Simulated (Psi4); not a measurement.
arsenic trifluoride (AsF3), singlet, at a GFN2-xTB geometry. Base run: BLYP/cc-pVDZ in Psi4.

Psi4 was given this input:
```
memory 2 GB

molecule {
0 1
F    -0.84302752   -1.17072944   -0.50769894
As    0.01319427   -0.00551619    0.42391172
F     1.41634737   -0.12051314   -0.56435604
F    -0.62169883    1.31146860   -0.48228800
}

set {
  basis cc-pvdz
}

energy('blyp')
print_variables()
```

Each row names what was changed in the base input (with any setting that the change needs).

```json
[
 {"change": "base", "ΔE vs base (kcal/mol)": "0.000", "<S^2>": "0.000", "SCF cycles": "8", "dipole (D)": "2.58"},
 {"change": "charge = 0; multiplicity = 5", "ΔE vs base (kcal/mol)": "311.2", "<S^2>": "6.003", "SCF cycles": "14", "dipole (D)": "0.38"},
 {"change": "charge = -1; multiplicity = 2", "ΔE vs base (kcal/mol)": "47.96", "<S^2>": "0.751", "SCF cycles": "18", "dipole (D)": "-"},
 {"change": "charge = 0; multiplicity = 3", "ΔE vs base (kcal/mol)": "139.9", "<S^2>": "2.002", "SCF cycles": "15", "dipole (D)": "1.91"},
 {"change": "charge = 1; multiplicity = 4", "ΔE vs base (kcal/mol)": "447.2", "<S^2>": "3.754", "SCF cycles": "57", "dipole (D)": "-"},
 {"change": "charge = 1; multiplicity = 2", "ΔE vs base (kcal/mol)": "276.0", "<S^2>": "0.752", "SCF cycles": "9", "dipole (D)": "-"},
 {"change": "reference = unrestricted", "ΔE vs base (kcal/mol)": "0.000", "<S^2>": "0.000", "SCF cycles": "8", "dipole (D)": "2.58"},
 {"change": "charge = 2; multiplicity = 1", "ΔE vs base (kcal/mol)": "759.0", "<S^2>": "0.000", "SCF cycles": "11", "dipole (D)": "-"}
]
```

Open shells are given as the SCF converged; they aren't shown to be the lowest states, and a large step between rows can be another state.

All states are at the same geometry, so the differences are vertical. Another spin state of an ion may lie lower. Anions depend strongly on diffuse functions, and one that lies above the neutral species isn't bound at this level. A row whose <S^2> is well above S(S+1) is a mixture of spin states.
